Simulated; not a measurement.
Ionisation ladder of tellurium, from Te I to Te XXII. Each ion is in the ground configuration listed by NIST, and IE = E(next ion) - E(this ion). All-electron calculation, Dirac Kohn-Sham, relativistic LDA (MacDonald-Vosko exchange, VWN5 correlation), spin-unpolarised, spherical densities, finite nucleus; open shells fill j = l - 1/2 first; Fermi nuclear charge, rms radius 4.7423 fm. Program: a radial shooting solver on a logarithmic mesh with Libxc functionals.

species       configuration  E (hartree)  IE, Delta-SCF (eV)  -e(HOMO) (eV)   HOMO  <r> HOMO (bohr)  IE, NIST (eV)    kind  error (eV)
Te I      [Kr] 4d10 5s2 5p4  -6781.42168               9.524          5.772  5p3/2             2.72          9.010    exp.      +0.514
Te II     [Kr] 4d10 5s2 5p3  -6781.07170              17.680         13.451  5p3/2             2.51           18.6    exp.      -0.920
Te III    [Kr] 4d10 5s2 5p2  -6780.42196              27.874         23.129  5p1/2             2.28          27.84    exp.      +0.034
Te IV     [Kr] 4d10 5s2 5p1  -6779.39762              37.757         32.724  5p1/2             2.17         37.416    exp.      +0.342
Te V          [Kr] 4d10 5s2  -6778.01007              59.567         53.683  5s1/2             1.86             59    exp.      +0.267
Te VI         [Kr] 4d10 5s1  -6775.82103              71.479         65.501  5s1/2             1.81             69  theory      +2.379
Te VII            [Kr] 4d10  -6773.19421              124.13         113.28  4d5/2            0.950          124.2    exp.        -0.1
Te VIII            [Kr] 4d9  -6768.63235              146.46         135.15  4d5/2            0.926            143  theory        +3.5
Te IX              [Kr] 4d8  -6763.24993              169.67         157.92  4d5/2            0.905            167  theory        +2.7
Te X               [Kr] 4d7  -6757.01474              193.70         181.55  4d5/2            0.885            191  theory        +2.6
Te XI              [Kr] 4d6  -6749.89631              218.53         205.99  4d5/2            0.867            215  theory        +3.5
Te XII             [Kr] 4d5  -6741.86558              244.11         231.20  4d5/2            0.849            245  theory        -0.9
Te XIII            [Kr] 4d4  -6732.89463              272.57         259.20  4d3/2            0.827            272  theory        +0.6
Te XIV             [Kr] 4d3  -6722.87776              299.78         286.06  4d3/2            0.811            299  theory        +0.8
Te XV              [Kr] 4d2  -6711.86087              327.69         313.62  4d3/2            0.797            328  theory        -0.3
Te XVI             [Kr] 4d1  -6699.81859              356.26         341.86  4d3/2            0.783            354  theory        +2.3
Te XVII                [Kr]  -6686.72633              462.37         447.15  4p3/2            0.741            461  theory        +1.4
Te XVIII  [Ar] 3d10 4s2 4p5  -6669.73468              493.09         477.66  4p3/2            0.733            491  theory        +2.1
Te XIX    [Ar] 3d10 4s2 4p4  -6651.61395              524.23         508.59  4p3/2            0.725            522  theory        +2.2
Te XX     [Ar] 3d10 4s2 4p3  -6632.34889              555.74         539.93  4p3/2            0.717            555  theory        +0.7
Te XXI    [Ar] 3d10 4s2 4p2  -6611.92579              602.08         585.72  4p1/2            0.692            599  theory        +3.1
Te XXII   [Ar] 3d10 4s2 4p1  -6589.79986              634.94         618.48  4p1/2            0.685            633  theory        +1.9

Reference values: NIST Atomic Spectra Database (exp. = measured, semi-emp. = semi-empirical, theory = theoretical value adopted there). Errors are taken from the NIST values before rounding. The ionisation energy per charge of the ion left behind rises most, in proportion, at Te VII ([Kr] 4d10), from 11.913 to 17.733 eV. Against the entries that are not theoretical the mean signed error is +0.4 % and the largest +5.7 %. Spin polarisation and multiplet splitting are left out, so open shells lie too high by an amount that depends on their filling.

Beside tabulated values, note that spin-unpolarised runs miss the spin-polarisation part of the exchange energy of open shells.

Time and hardware: 23 timed runs behind this needed 0.08 to 0.12 s of wall time each (median 0.09 s), on one thread (processor not recorded).
